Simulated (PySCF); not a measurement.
Telling isomers of C₈H₁₆N₂ apart by NMR

- GFN2-xTB geometry
- shielding tensors at PBE0/pcSseg-1 (GIAO)
- run in PySCF 2.14
- non-relativistic Hamiltonian, no solvent model, equivalent nuclei averaged, single conformer

δ = σ(ref) − σ, references computed at the same level: 1H (31.72 ppm) and 13C (186.93 ppm) against TMS. Where no couplings were computed, multiplicities follow the n + 1 count of equivalent neighbours, and m marks all less simple cases (inequivalent or close neighbours, rings, F or P nearby). Shifts are as computed. Against solution values, carbons near 30 ppm lie about +3 ppm off and those near 130 ppm about +5 ppm. Of 1211 compounds with measured shifts, 218 miss one by over three times the rms of a fit or turn the order of signals round; such compounds aren't used in these exercises. OH and NH positions are gas-phase values without hydrogen bonding to other molecules.

(1) Tabulate the signals of `C[C@@H]1CCCN(C2CC2)N1`, `CN1CCC(C(C)(C)C)=N1`, `C/C=N\N=C(/CC)C(C)C` and their relative energies.

(2) What is the quickest way to tell C[C@@H]1CCCN(C2CC2)N1 from CN1CCC(C(C)(C)C)=N1?

(3) What is the quickest way to tell C[C@@H]1CCCN(C2CC2)N1 from C/C=N\N=C(/CC)C(C)C?

(4) What is the quickest way to tell CN1CCC(C(C)(C)C)=N1 from C/C=N\N=C(/CC)C(C)C?

Results:

(1) 
```tsv
SMILES	carbon types	δC	δH	E rel. (kcal/mol)
C[C@@H]1CCCN(C2CC2)N1	2×CH 5×CH2 1×CH3	58.9, 56.1, 40.7, 38.8, 30.1, 22.3, 1.4, -3.5	2.94 (m, 1H), 2.82 (m, 1H), 2.37 (m, 1H), 1.92 (m, 1H), 1.87 (m, 1H), 1.70 (m, 1H), 1.59 (m, 1H), 1.46 (m, 1H), 0.98 (d, 3H), 0.47 (m, 1H), 0.32 (m, 1H), 0.27 (m, 1H), 0.21 (br s, 1H), -0.17 (m, 1H)	20.2
CN1CCC(C(C)(C)C)=N1	2×C 2×CH2 4×CH3	156.6, 56.5, 43.1, 35.4, 34.8, 30.3	3.14 (m, 2H), 2.90 (s, 3H), 2.78 (m, 2H), 1.14 (s, 9H)	0.0
C/C=N\N=C(/CC)C(C)C	1×C 2×CH 1×CH2 4×CH3	150.8, 130.2, 36.9, 27.7, 23.2, 15.9, 14.0	6.44 (q, 1H), 2.24 (sept, 1H), 1.98 (q, 2H), 1.69 (d, 3H), 1.19 (d, 6H), 1.05 (t, 3H)	13.3
```

Energies are electronic energies at PBE0/pcSseg-1 on these geometries, without zero-point or thermal terms, each for the one conformer computed, which needn't be the lowest.

(2) Count the carbon signals: 8 against 6. The first has an sp3 CH bonded to N at 56.1 ppm, the second a C=N carbon (C) at 156.6 ppm. Their most deshielded carbons lie at 58.9 and 156.6 ppm.

(3) Count the carbon signals: 8 against 7. The first has an sp3 CH2 bonded to N at 58.9 ppm, the second a C=N carbon (C) at 150.8 ppm. In the proton spectra the most deshielded non-exchanging signals are 2.94 (m, 1H) and 6.44 (q, 1H).

(4) Count the carbon signals: 6 against 7. The first has a quaternary sp3 carbon (C) at 35.4 ppm, the second a C=N carbon (CH) at 130.2 ppm. Their most deshielded carbons lie at 156.6 and 150.8 ppm. In the proton spectra the most deshielded non-exchanging signals are 3.14 (m, 2H) and 6.44 (q, 1H).

Time and hardware: 3 timed runs behind this (PBE0/pcSseg-1 NMR shielding; inputs of 26 atoms) took 61 s to 3.2 min of wall time each, on one thread (processor not recorded).
